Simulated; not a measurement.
Input (B3LYP-D3(BJ)/def2-TZVP):

Input:
```yaml
crystal:
  periodic: [false, false, false]
  atoms:
    - {symbol: Si, position_ang: [-0.99002849, -0.31554438, -0.08848841]}
    - {symbol: S, position_ang: [1.21817006, 0.51379894, -0.49930339]}
    - {symbol: H, position_ang: [-0.79968165, -0.73982687, 1.29464744]}
    - {symbol: H, position_ang: [-1.70310338, 0.93172998, -0.31862585]}
    - {symbol: H, position_ang: [-1.00007615, -1.34282468, -1.11843111]}
    - {symbol: H, position_ang: [1.95300596, -0.43356742, 0.09082850]}
    - {symbol: H, position_ang: [1.35466083, 1.36277220, 0.52514169]}
basis:
  gaussian:
    orbitals: def2-TZVP
hamiltonian:
  xc: b3lyp
  dispersion: d3bj
total_charge: 1
relax: {f_tol: 0.002, max_steps: 150}
```

End of the output:

```
752 factors; their error is unknown
mean field: 0.29 GiB planned
mean field evaluation 96: about -18788.6770 eV, gradient 5.3e-4 eV
mean field -18788.67699537 eV, -690.4711441573 hartree, gradient 1.6e-5 eV, S^2 0.000000; 1 other end points of the search recorded, 0 dependent functions left out
the calculation of the forces begins
reference -18788.67724467 eV, -690.4711533189 hartree; 17, 17 occupied and 87, 87 virtual orbitals, 752 factors
Total energy: -18788.91164290 eV, -690.4797672950 hartree
Atom 0 at    -0.913635    -0.286297    -0.077026 Å, force     0.000232     0.000224     0.000240 eV/Å
Atom 1 at     1.205702     0.551852    -0.512383 Å, force     0.000326    -0.000106    -0.000338 eV/Å
Atom 2 at    -0.846543    -0.715189     1.324606 Å, force    -0.000147    -0.000005    -0.000098 eV/Å
Atom 3 at    -1.710846     0.913676    -0.355595 Å, force    -0.000033    -0.000194     0.000048 eV/Å
Atom 4 at    -0.964723    -1.351850    -1.084531 Å, force     0.000034     0.000128     0.000058 eV/Å
Atom 5 at     1.927531    -0.466768     0.006104 Å, force    -0.000158     0.000102     0.000014 eV/Å
Atom 6 at     1.335462     1.331114     0.584593 Å, force    -0.000254    -0.000149     0.000075 eV/Å
Dipole moment:     0.173153    -0.015600     0.225709 e Å
```
